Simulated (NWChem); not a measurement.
```
                   SMILES  formula  geometry optimised at
-  ----------------------  -------  ---------------------
A       [OH][Bi]([OH])[F]  BiH2O2F          PBE0/def2-SVP
B  [F][Sn]([F])([Cl])[Cl]  SnCl2F2    PBE-D3(BJ)/def2-SVP
C      [S]=[Hf]([NH2])[F]  HfNH2SF          PBE0/def2-SVP
D           [OH][BiH][OH]   BiH3O2    PBE-D3(BJ)/def2-SVP
```

Question: Rank by dipole moment, lowest first, as NWChem gives it at RPBE/def2-SVP; def2 core potentials past Kr. Flexible species stand in one conformer each, which need not be the lowest.

Answer: B (1.22 D), A (1.64 D), D (2.10 D), C (5.52 D)
